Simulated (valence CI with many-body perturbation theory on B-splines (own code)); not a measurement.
# Lr⁸⁹⁺: electric-dipole lines

Calculated by relativistic CI+MBPT: four valence electrons over a frozen Dirac-Fock core [Ne], radial functions for each j: 11 s, 11 p, 10 d, 8 f, 5 g, 2 h, with the one-electron correlation potential Σ1 (screened to all orders), the two-electron term Σ2, the three-electron term Σ3, Breit, model QED; selected single and double excitations, second order for the rest, scaled by the run's own slope (own B-spline code, finite nucleus).

No measured spectrum was set against this ion. As an estimate, large intervals hold to a few tenths of a per cent, small ones and those within an open d or f shell to about a per cent. Among the levels kept, up to 660 cm⁻¹ of a level comes from second order outside the variational space, and about a tenth of that is noise between levels of different J, which matters for small intervals.

Lines 51 to 100 of 516 in falling wavelength, among levels below 508.84 Ry, chosen from the strongest by gf and those to the six lowest levels. Wavelengths and rates use the calculated energies. Electric multipoles are in the length gauge, E1 and E2 with the static RPA response of the core. Weak lines are less certain than strong ones. Lines between different terms over intervals too small for the method are left out, as are lines whose strength nearly cancels. Where a level lies close to another of its J and parity, the split of strength between their lines is uncertain. The highest levels of a list are the least certain.

Levels are named by their leading jj configuration (3d3/2^4 stands for four electrons in 3d with j = 3/2), which in mixed levels can hold well under half, so a name can repeat and another be missing. Letters in brackets count levels of one name in rising energy.

```
λ vac (nm)                           Upper                           Lower   A (s⁻¹)  S (a.u.) with core polarisation  S without
     3.057          (3s^2 3p1/2 3d3/2) J=1          (3s^2 3p1/2 3p3/2) J=2  2.80e+10                         1.18e-03   1.20e-03
     2.966          (3s^2 3p1/2 3d3/2) J=1          (3s^2 3p1/2 3p3/2) J=1  1.98e+09                         7.64e-05   7.66e-05
     1.922      (3s 3p1/2 3d5/2^2) J=3 [b]          (3s^2 3d3/2 3d5/2) J=2  2.27e+11                         5.57e-03   5.62e-03
     1.909           (3p1/2^2 3d5/2^2) J=4  (3s 3p1/2 3d3/2 3d5/2) J=3 [d]  2.08e+11                         6.41e-03   6.46e-03
     1.892      (3s 3p1/2 3d5/2^2) J=4 [b]          (3s^2 3d3/2 3d5/2) J=3  4.58e+11                         1.38e-02   1.39e-02
     1.857  (3s 3p1/2 3d3/2 3d5/2) J=3 [d]  (3s 3p1/2 3p3/2 3d3/2) J=2 [f]  5.36e+11                         1.18e-02   1.19e-02
     1.829           (3p1/2^2 3d5/2^2) J=4  (3s 3p1/2 3d3/2 3d5/2) J=3 [c]  3.04e+11                         8.26e-03   8.32e-03
     1.790      (3s 3p1/2 3d5/2^2) J=3 [b]  (3s 3p1/2 3p3/2 3d5/2) J=2 [d]  1.13e+12                         2.23e-02   2.25e-02
     1.766          (3s 3p1/2^2 3d5/2) J=3          (3s^2 3p1/2 3d3/2) J=2  3.65e+10                         6.95e-04   7.00e-04
     1.765  (3s 3p1/2 3d3/2 3d5/2) J=4 [c]  (3s 3p1/2 3p3/2 3d3/2) J=3 [c]  7.01e+11                         1.71e-02   1.73e-02
     1.761      (3s 3p1/2 3d5/2^2) J=4 [a]  (3s 3p1/2 3p3/2 3d5/2) J=3 [b]  2.51e+11                         6.09e-03   6.14e-03
     1.757      (3s 3p1/2 3d5/2^2) J=3 [a]  (3s 3p1/2 3p3/2 3d5/2) J=2 [c]  3.80e+11                         7.11e-03   7.17e-03
     1.756          (3s 3p1/2 3d5/2^2) J=5  (3s 3p1/2 3p3/2 3d5/2) J=4 [c]  9.41e+11                         2.77e-02   2.79e-02
     1.752      (3s 3p1/2 3d5/2^2) J=4 [b]  (3s 3p1/2 3p3/2 3d5/2) J=3 [d]  1.26e+12                         3.02e-02   3.05e-02
     1.745              (3s^2 3d5/2^2) J=2          (3s^2 3p3/2 3d5/2) J=1  9.93e+11                         1.30e-02   1.31e-02
     1.745      (3s 3p1/2 3d5/2^2) J=3 [b]  (3s 3p1/2 3p3/2 3d5/2) J=3 [d]  6.10e+11                         1.12e-02   1.13e-02
     1.744      (3s 3p3/2^2 3d5/2) J=1 [a]                (3s 3p3/2^3) J=2  1.07e+12                         8.38e-03   8.46e-03
     1.741              (3s^2 3d5/2^2) J=4          (3s^2 3p3/2 3d5/2) J=3  2.65e+12                         6.21e-02   6.26e-02
     1.740  (3s 3p1/2 3p3/2 3d5/2) J=2 [b]      (3s 3p1/2 3p3/2^2) J=2 [b]  5.09e+11                         6.61e-03   6.67e-03
     1.740      (3s 3p1/2 3d5/2^2) J=3 [b]  (3s 3p1/2 3p3/2 3d5/2) J=2 [c]  8.72e+11                         1.59e-02   1.60e-02
     1.739      (3s 3p3/2^2 3d5/2) J=3 [a]                (3s 3p3/2^3) J=2  6.00e+11                         1.09e-02   1.10e-02
     1.737  (3s 3p1/2 3d3/2 3d5/2) J=4 [c]  (3s 3p1/2 3p3/2 3d3/2) J=3 [b]  5.53e+11                         1.29e-02   1.30e-02
     1.735  (3s 3p1/2 3d3/2 3d5/2) J=1 [b]  (3s 3p1/2 3p3/2 3d3/2) J=1 [c]  8.71e+11                         6.74e-03   6.80e-03
     1.733           (3p1/2^2 3d5/2^2) J=2       (3p1/2^2 3p3/2 3d5/2) J=1  5.74e+11                         7.37e-03   7.43e-03
     1.728      (3s 3p1/2 3d5/2^2) J=2 [b]  (3s 3p1/2 3p3/2 3d5/2) J=1 [c]  5.27e+11                         6.71e-03   6.76e-03
     1.724           (3p1/2^2 3d5/2^2) J=4       (3p1/2^2 3p3/2 3d5/2) J=3  1.40e+12                         3.18e-02   3.20e-02
     1.724      (3s 3p1/2 3d5/2^2) J=1 [a]  (3s 3p1/2 3p3/2 3d5/2) J=1 [c]  7.07e+11                         5.37e-03   5.41e-03
     1.724  (3s 3p1/2 3d3/2 3d5/2) J=2 [d]  (3s 3p1/2 3p3/2 3d3/2) J=1 [d]  8.39e+11                         1.06e-02   1.07e-02
     1.723       (3p1/2^2 3d3/2 3d5/2) J=4       (3p1/2^2 3p3/2 3d3/2) J=3  1.01e+12                         2.30e-02   2.32e-02
     1.722      (3s 3p1/2 3d5/2^2) J=4 [a]  (3s 3p1/2 3p3/2 3d5/2) J=3 [a]  2.04e+12                         4.63e-02   4.67e-02
     1.721          (3s^2 3d3/2 3d5/2) J=3          (3s^2 3p3/2 3d3/2) J=2  1.70e+12                         3.00e-02   3.02e-02
     1.721  (3s 3p1/2 3p3/2 3d5/2) J=3 [c]      (3s 3p1/2 3p3/2^2) J=2 [b]  3.56e+11                         6.27e-03   6.32e-03
     1.721          (3s^2 3p3/2 3d5/2) J=2              (3s^2 3p3/2^2) J=2  1.21e+12                         1.53e-02   1.54e-02
     1.717      (3s 3p1/2 3d5/2^2) J=2 [a]  (3s 3p1/2 3p3/2 3d5/2) J=1 [a]  5.27e+11                         6.58e-03   6.63e-03
     1.715          (3s 3p1/2 3d5/2^2) J=5  (3s 3p1/2 3p3/2 3d5/2) J=4 [b]  1.21e+12                         3.31e-02   3.33e-02
     1.715       (3p1/2^2 3d3/2 3d5/2) J=3       (3p1/2^2 3p3/2 3d3/2) J=2  6.64e+11                         1.16e-02   1.17e-02
     1.715  (3s 3p1/2 3d3/2 3d5/2) J=3 [a]  (3s 3p1/2 3p3/2 3d3/2) J=3 [a]  2.85e+11                         4.97e-03   5.01e-03
     1.713  (3s 3p1/2 3d3/2 3d5/2) J=3 [b]  (3s 3p1/2 3p3/2 3d3/2) J=2 [c]  7.69e+11                         1.34e-02   1.35e-02
     1.711          (3s 3p1/2^2 3d5/2) J=2          (3s^2 3p1/2 3d3/2) J=2  1.81e+09                         2.23e-05   2.24e-05
     1.709      (3s 3p3/2^2 3d5/2) J=1 [b]                (3s 3p3/2^3) J=1  2.17e+12                         1.60e-02   1.62e-02
     1.708          (3s^2 3p1/2 3d5/2) J=2          (3s^2 3p1/2 3p3/2) J=2  2.36e+11                         2.90e-03   2.93e-03
     1.705       (3p1/2^2 3p3/2 3d5/2) J=2  (3s 3p1/2 3p3/2 3d3/2) J=2 [b]  8.01e+11                         9.79e-03   9.88e-03
     1.704  (3s 3p1/2 3d3/2 3d5/2) J=3 [d]  (3s 3p1/2 3p3/2 3d3/2) J=2 [e]  9.57e+11                         1.64e-02   1.65e-02
     1.703              (3s^2 3d5/2^2) J=2          (3s^2 3p3/2 3d5/2) J=3  5.12e+11                         6.24e-03   6.29e-03
     1.702  (3s 3p1/2 3p3/2 3d5/2) J=3 [b]          (3s 3p1/2 3p3/2^2) J=3  1.27e+12                         2.17e-02   2.19e-02
     1.699  (3s 3p1/2 3p3/2 3d5/2) J=2 [a]      (3s 3p1/2 3p3/2^2) J=2 [a]  1.18e+12                         1.43e-02   1.44e-02
     1.698  (3s 3p1/2 3d3/2 3d5/2) J=4 [a]  (3s 3p1/2 3p3/2 3d3/2) J=3 [a]  6.14e+11                         1.34e-02   1.35e-02
     1.698          (3s^2 3p1/2 3d5/2) J=3          (3s^2 3p1/2 3p3/2) J=2  1.65e+12                         2.80e-02   2.82e-02
     1.698          (3s 3p1/2^2 3d5/2) J=2          (3s 3p1/2^2 3p3/2) J=1  1.13e+12                         1.36e-02   1.38e-02
     1.697  (3s 3p1/2 3d3/2 3d5/2) J=3 [c]  (3s 3p1/2 3p3/2 3d3/2) J=2 [d]  1.74e+12                         2.93e-02   2.96e-02
```

Cost: a run of the calculation behind this took 1.9 min of wall time on one thread of Arm Neoverse V2. The host was shared with other jobs.
